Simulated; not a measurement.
# One elementary step

Start structure (Si2H8O2, singlet), relaxed at PBE0-D4/def2-TZVP:

```
atom    x (Å)    y (Å)    z (Å)
 Si1   0.6672  -0.0443  -1.4053
  O2   1.0474   1.5009  -1.0078
  O3  -0.6907  -0.5564  -0.6653
 Si4  -1.3886  -0.9950   0.7493
  H5   0.4168  -0.1632  -2.8616
  H6   1.8234  -0.8509  -0.9580
  H7   1.2585   1.2974   1.6537
  H8   1.1889   1.0005   2.3362
  H9   0.5009   2.2055  -1.3584
 H10  -1.8996   0.2066   1.4562
 H11  -0.4055  -1.6950   1.6167
 H12  -2.5188  -1.9061   0.4443
```

The step: Si₂H₆O₂ ([OH][SiH2][O][SiH3]) + H₂ → Si₂H₆O ([SiH3][O][SiH3]) + H₂O; bonds formed: Si1–H8, O2–H7; bonds broken: Si1–O2, H7–H8. Computed with an electronic-structure code (basis: def2-TZVPP and def2-QZVPP); correlated methods freeze the cores. Extrapolation: Hartree–Fock as exp(−7.88 √X), correlation as X^−2.97. Energies below are by CCSD(T) at an estimated basis limit (MP2 extrapolated from triple and quadruple zeta, plus CCSD(T) − MP2 in triple zeta).

**Question.** What are the electronic barrier and the energy of the step, from the start structure to the end structure? (Judge from chemistry; the value comes from the calculation.)

**Answer.** By the calculation: Barrier 58.87 kcal/mol; step energy 19.93 kcal/mol (uphill); reverse barrier, their difference, 38.94 kcal/mol. Barrier and step energy count from the start structure, the reverse barrier from the end structure.

The saddle point: One imaginary mode of 1131i cm⁻¹.
```
  pair  start (Å)  saddle (Å)  end (Å)
Si1–H8       3.92        1.77     1.49
 O2–H7       2.68        1.10     0.96
Si1–O2       1.64        1.87     2.83
 H7–H8       0.75        1.18     2.78
```

Zero-point energy (harmonic, PBE0-D4): ZPE is 46.16 kcal/mol at the start and 47.68 kcal/mol at the saddle, so the barrier goes from 58.87 to 60.40 kcal/mol.

No T1 diagnostic of these runs exceeds 0.013.

Labels in which every atom is bracketed show which atoms are joined, not bond orders.

For scale, one of the runs: CCSD(T)/def2-TZVPP, 258 basis functions, launched by `dft run in.yaml --threads 4 --pin off --events-out ev --progress --plain --max-ram 9574MiB`. Time: 2.3 min of wall clock on 4 CPU threads of an Arm Neoverse V2; the host was shared. Peak host memory: 5.7 GiB.
